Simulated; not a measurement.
Relaxation of BCl3HO (6 atoms, charge 0, multiplicity 2), to a largest force component of 0.03 eV/Å in at most 50 steps.

Level of theory: UKS CAM-B3LYP/def2-SVP.

```xyz
6
Properties=species:S:1:pos:R:3
B 0.069 0.000 -0.071
Cl 0.355 0.007 1.721
Cl 1.438 0.061 -1.137
Cl -1.557 -0.072 -0.688
O -0.107 -0.027 4.478
H -0.713 -0.770 4.285
```

**Question.** Where does it end, and by what steps?

**Answer.** The run ended unconverged. The force dipped under the threshold on the way, but the program's further checks kept it going. After 49 steps the energy has fallen by 1.560 eV; O5 moved furthest, 2.13 Å. Parted: B1–Cl2 (1.82 → 2.60 Å). Joined: B1–O5 (4.55 → 1.35 Å).

```
step  energy less start (eV)  largest force component (eV/Å)  accepted
   0                  0.0000                           1.455       yes
   2                 -0.0644                           0.195       yes
   4                 -0.0627                           0.533        no
   6                 -0.0692                           0.153       yes
   8                 -0.0717                           0.239       yes
  10                 -0.0767                           0.010       yes
  12                 -0.0796                           0.194       yes
  14                 -0.0901                           0.208       yes
  16                 -0.0964                           0.211       yes
  18                 -0.1105                           0.251       yes
  20                 -0.1200                           0.217       yes
  22                 -0.1299                           0.189       yes
  24                 -0.1350                           0.231       yes
  26                 -0.0514                           1.068        no
  28                 -0.1530                           0.231       yes
  30                 -0.1716                           0.490       yes
  32                 -0.2233                           0.074       yes
  34                 -0.1677                           1.198        no
  36                 -0.2377                           0.125       yes
  38                 -0.2420                           0.305       yes
  40                 -0.2551                           0.232       yes
  42                 -0.3181                           0.624       yes
  44                 -1.1032                           2.295       yes
  46                 -1.2720                           0.465       yes
  48                 -1.3909                           0.621       yes
  49                 -1.5601                           0.640       yes
```

```xyz
6
Properties=species:S:1:pos:R:3
B -0.346 0.171 1.059
Cl 1.695 -1.232 1.852
Cl 0.407 1.218 -0.107
Cl -1.453 -1.081 0.517
O -0.115 0.344 2.378
H -0.703 -0.222 2.888
```

Run time: 3.5 min on 4 threads of Arm Neoverse V1, on a shared host, peak memory 0.35 GiB.
